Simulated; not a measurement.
Born–Oppenheimer molecular dynamics of ClFH4OSi2 (9 atoms, charge 0, multiplicity 1). It starts from a relaxed structure.

All numbers below come from an electronic-structure code, RKS PBE-D4/6-31G*.

- ensemble: NVT, Langevin thermostat
- time step: 0.25 fs
- steps asked: 150
- set temperature: 2000 K
- friction: 0.02 /fs
- seed: 230163

First frame:

```xyz
9
Properties=species:S:1:pos:R:3
Si -0.069 -0.051 0.201
H -0.192 0.704 1.471
O 1.362 -0.842 0.159
Si 2.495 -1.426 -0.942
H 1.818 -2.167 -2.054
H 3.284 -0.287 -1.508
H 3.396 -2.348 -0.186
Cl -0.220 1.249 -1.399
F -1.292 -1.095 0.090
```

**Question.** What does the run give?

**Answer.** All steps were run.

| Item | Value |
| --- | --- |
| steps done | 150 |
| time covered | 37.5 fs |
| mean temperature over the second half | 2695 K |
| spread of the potential energy over the second half | 34.0 meV per atom |
| mean potential energy of the second half above the start | 156.7 meV per atom |

The mean temperature of the second half is 35 % above the set value. A run of 0.037 ps of so small a system gives no equilibrium averages.

**Question.** What happens to the structure?

**Answer.** The same pairs are bonded in the first frame and the last. Pairs count as bonded within 1.25 times the sum of covalent radii (0.12 Å more for H–H). This is one draw of velocities; another would differ in detail.

**Question.** How do temperature and energy run in time?

**Answer.** 
```
time (fs)  T (K)  potential energy less start (eV)
        0   1778                             0.000
     1.75   1454                             0.168
      3.5   1369                             0.425
     5.25   1502                             0.522
        7   1832                             0.531
     8.75   1943                             0.665
     10.5   1881                             0.970
    12.25   2079                             1.077
       14   2260                             0.932
    15.75   2392                             1.100
     17.5   2139                             1.575
    19.25   1976                             1.872
       21   2167                             1.622
    22.75   3142                             1.314
     24.5   3308                             1.365
    26.25   3114                             1.607
       28   3401                             1.174
    29.75   3272                             0.817
     31.5   2897                             1.118
    33.25   2402                             1.701
       35   1849                             1.766
    36.75   2227                             1.233
```

The run took 3.2 min on 2 threads of Intel(R) Xeon(R) 6975P-C (Granite Rapids), on a shared host, peak memory 0.15 GiB.
